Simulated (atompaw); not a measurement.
# Building the PAW (atompaw) potential for bromine (PBE, scalar-relativistic).

The input file (atompaw 4.2.0.5):

```
Br 35
GGA-PBE scalarrelativistic loggrid 1500 logderivrange -7 5 301
4 4 3 0 0 0
4 0 1.5
4 1 5.5
0 0 0
c
c
c
v
c
c
v
v
2
1.60 1.40 1.10 1.35
y
-0.7
n
y
3.45
n
y
-4.4
n
custom polynom2 7 10 vanderbiltortho sinc
bessel
1.60
1.60
1.60
1.60
0.55
0.55
PWSCFOUT
UPFDX 0.0125d0 UPFXMIN -7.d0 UPFZMESH 35.d0
END
```

Command:

```bash
atompaw < Br.input > Br.log
```

The program printed (summary file):

```
[... start of the log left out ...]
   Valence                  :     -450.30161222382549

 PAW parameters:
       lmax =            2
         rc =    1.6060328437860341
        irc =         1039
   rc_shape =    1.4022887205950398
    rc_vloc =    1.1059341694110831
    rc_core =    1.3555264202170381
   Vloc: truncated form - Vps(r)=A.sin(qr)/r for r<rc
   Projector type: improved polynomial pseudization + Vanderbilt ortho.
   Sinc^2 compensation charge shape zeroed at   1.4023E+00

 Number of basis functions     6
 No.   n  nodes  l      Energy         Cp coeff         Occ
  1    4    3    0   -0.1509367E+01  0.4789130E+03  0.1500000E+01
  2  999    4    0   -0.7000000E+00  0.1965993E+03  0.0000000E+00
  3    4    2    1   -0.5999912E+00  0.5480645E+02  0.5500000E+01
  4  999    3    1    0.3450000E+01  0.1712856E+01  0.0000000E+00
  5    3    0    2   -0.4961108E+01 -0.9685207E+01  0.1000000E+02
  6  999    1    2   -0.4400000E+01 -0.2793623E+01  0.0000000E+00

 Eigenvalues of overlap operator (in the basis of projectors):
    1       -4.22810207E+04
    2        4.78972388E-05
    3        6.85121998E-02
    4        9.61005325E-02
    5        6.82236533E+01
    6        1.00157976E+03

The overlap operator has at least one negative eigenvalue!
It might be not positive definite...
Program is stopping.
This probably means that your projectors are too similar
or that your PAW basis is incomplete.
Advice: try to change your input parameters (f.i. : reference energies).
```

The run stopped because the overlap operator built from these waves and projectors is not positive definite.

The run took about 12 s on one core of a shared server CPU.
